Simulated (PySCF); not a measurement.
Broadened absorption spectrum of 2,4-dimethyl-1-pentene

2,4-dimethyl-1-pentene, C₇H₁₄.
Atom-mapped SMILES: `[CH2:1]=[C:2]([CH3:3])[CH2:4][CH:5]([CH3:6])[CH3:7]` (hydrogens: H8, H9 on C1; H10, H11, H12 on C3; H13, H14 on C4; H15 on C5; H16, H17, H18 on C6; H19, H20, H21 on C7)

Theory: TDDFT PBE0/def2-SVPD, vertical, gas phase, core orbitals frozen in the response in PySCF 2.14.0, density-fitted response routines. Geometry: GFN2-xTB, one conformer, isolated molecule. Torsions of this conformer, `[CH2:1]=[C:2]([CH3:3])[CH2:4][CH:5]([CH3:6])[CH3:7]`: C1–C2–C4–C5 113°, C2–C4–C5–C6 177°.

Each state is given a Gaussian of 0.25 eV full width at half maximum, with ε(max) = 2.175×10⁸ f / Δν̃ (Δν̃ the width in cm⁻¹). The cross-section is σ = 3.8235×10⁻²¹ ε cm², given in Mb (10⁻¹⁸ cm²). The width is an assumption, not a result. The curve ends short of the highest state used, and states not computed would add to its high-energy end.

(λ (nm), σ (Mb)): (166.9, 13.99), (168.2, 12.35), (169.4, 10.91), (170.7, 15.16), (172.0, 31.69), (173.3, 61.80), (174.5, 93.50), (175.8, 115.45), (177.1, 112.01), (178.4, 86.42), (179.6, 56.43), (180.9, 30.34), (182.2, 15.72), (183.4, 10.18), (184.7, 8.25), (186.0, 7.15), (187.3, 5.60), (188.5, 3.88), (189.8, 2.21), (191.1, 1.07), (192.4, 0.44), (193.6, 0.17), (194.9, 0.05), (196.2, 0.01)

Problem. Where are the band maxima, and which computed states make them?

Solution. 176 nm (7.03 eV), ε about 31000, made up of S2 (100%) (ε in L mol⁻¹ cm⁻¹; maxima over ε = 5, shares over 10%). At its high-energy end, 7.43 eV, the curve is still rising (ε about 3700, from S3 and S4). The states used: S1 6.69 eV (f 0.017); S2 7.03 eV (f 0.284); S3 7.42 eV (f 0.027); S4 7.49 eV (f 0.0077); S5 7.88 eV (f 0.0028); S6 8.03 eV (f 0.069).

Problem. On this curve, what absorbance would a 10⁻⁵ mol/L sample give at 193 nm over a 1 cm path?

Solution. 193 nm is 6.424 eV, where ε is about 72 L mol⁻¹ cm⁻¹, so A = ε c l ≈ 0.00072 (Beer–Lambert, with the gas-phase spectrum and the assumed width).

Problem. Coming from long wavelengths, where does ε first pass 100 L mol⁻¹ cm⁻¹?

Solution. At about 193 nm (6.44 eV), 0.26 eV below S1.

Problem. What would ε be at 7.03 eV, the highest of these maxima, with half the width (0.125 eV)?

Solution. About 61200 L mol⁻¹ cm⁻¹ against 30700, a factor of about 1.99; a lone state at its own centre would give exactly 2.

Run time: the TDDFT PBE0/def2-SVPD run behind this (21 atoms in its input) took 74 s (wall time) on one thread of Intel Xeon Platinum 8259CL, with a peak memory of 1 GiB. The host was shared, so the time is rough.
